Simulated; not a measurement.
Reactions of GaGeH₅, SMILES `[GaH2][GeH3]`.

Program: an electronic-structure code. Geometries: PBE0-D4/def2-TZVP. ΔE: electronic, gas phase. CCSD(T)/CBS adds triple-zeta CCSD(T) − MP2 to the extrapolated MP2 energy (def2 sets, frozen cores). This one scheme is used for every species. No spin–orbit coupling; open shells (•) take unrestricted orbitals. For Ga, Ge outer-core shells are correlated without core-valence functions, which leaves a few kJ/mol of doubt a bond. Scalar relativity is left out up to krypton. Each species was taken in one conformer, which may not be the lowest.

(1) Order these by ΔE at CCSD(T)/CBS, lowest first. (Best estimate.)
A. `[GaH2][GeH3]` + `[CH3][GeH2][F]` → `[CH3][GeH]([F])[GeH3]` + `[GaH3]`
B. `[GaH2][GeH3]` + `[CH3][GeH2][F]` → `[F][GeH2][CH2][GeH3]` + `[GaH3]`
C. `[GaH2][GeH3]` + `CCO` → `CC[O][GaH2]` + GeH₄
D. `[GaH2][GeH3]` → `[GaH2]`• + `[GeH3]`•
E. `[GaH2][GeH3]` + H₂ → `[GaH3]` + GeH₄

Largest T1 diagnostic: 0.015, for `[GaH2]`•.

Answers

(1) C (-0.30 eV), A (+0.13 eV), E (+0.22 eV), B (+0.51 eV), D (+3.21 eV).

Wall times of runs on species here: PBE0-D4/def2-TZVP vibrational analysis (8 runs), 0.15 s to 2.6 min each. They ran on 2 to 4 threads (processor not recorded). Development build of the program.
